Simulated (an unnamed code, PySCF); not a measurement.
Gas-phase reaction R1 → P1 + P2, each structure at its B3LYP-D3(BJ)/def2-TZVP stationary point, reached from a drawn start (curvature not checked).
P1, CrH2O2 (SMILES [OH][Cr][OH]) (charge 0, multiplicity 5):
```
atom    x (Å)    y (Å)    z (Å)
----  -------  -------  -------
Cr    -0.0004  -0.2956  -0.4747
O      1.7339  -0.1258   0.0145
H      2.1916  -0.5603   0.7393
O     -1.7344   0.0692  -0.1063
H     -2.1907   0.9125  -0.1727
```
R1, CrH3O3 (SMILES [OH][Cr]([OH])[OH]) (charge 0, multiplicity 4):
```xyz
7

Cr     0.02637    -0.01762    -0.15056
O      1.76614    -0.38509    -0.04634
H      2.22007    -0.48759     0.79770
O     -0.54150     1.64756     0.14794
H     -0.64215     2.27094    -0.58103
O     -1.16190    -1.31227    -0.44119
H     -1.66703    -1.71595     0.27358
```
P2: OH (SMILES [OH]), charge 0, multiplicity 2.

P less R. No zero-point or thermal terms; open shells are unrestricted; no spin–orbit coupling. One arrangement of each flexible species, with no search for the lowest. The spin states of the d-block species are the ones drawn and need not be the lowest.

Cores are frozen in the correlated methods. CBS(a, b) extrapolates the correlation energy as X⁻³ and adds the Hartree–Fock energy of set b.

Programs: unnamed code (Gaussian orbitals); PySCF for the D3/D4 terms. All values are computed, each at the level named.

What reaction energy does MP2/CBS(def2-TZVPP, def2-QZVPP) + ΔCCSD(T)/def2-TZVPP give?

84.9 kcal/mol

What is the computed reaction energy (BLYP-D4/def2-TZVPP)?

98.2 kcal/mol

What is the computed reaction energy (B3LYP/def2-TZVPP)?

87.0 kcal/mol

The unnamed code is a program for electronic structure.
